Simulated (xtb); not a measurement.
xtb input:

```bash
xtb mol.xyz --gfn 1 --sp --chrg 0 --uhf 1
```
mol.xyz:
```
19

C      1.01649544    -0.48903755     0.33400321
C      2.07159355     0.52943331     0.57731124
C     -0.37390396    -0.13963136    -0.11688283
C     -1.05494242    -1.39270000    -0.68464948
C     -0.35359022     0.95771013    -1.19335772
C     -1.19098007     0.36715355     1.09467733
H      1.17993706    -1.49861355     0.69337818
H      1.75311624     1.29155940     1.30369825
H      2.33629210     1.07839567    -0.33356731
H      2.98289271     0.07359008     0.96430333
H     -2.08242790    -1.17508937    -0.98473765
H     -0.51672285    -1.76616761    -1.55792625
H     -1.08391791    -2.19087951     0.06042936
H      0.22837902     0.64251421    -2.06172498
H     -1.36933917     1.17863938    -1.52796704
H      0.07911300     1.88459824    -0.81396844
H     -2.20872739     0.62519103     0.78972708
H     -0.73483737     1.25720199     1.53162206
H     -1.25179159    -0.39850853     1.87012269
```

Q: Predict the final energy.

A: -19.64363 Eh (GFN1-xTB).
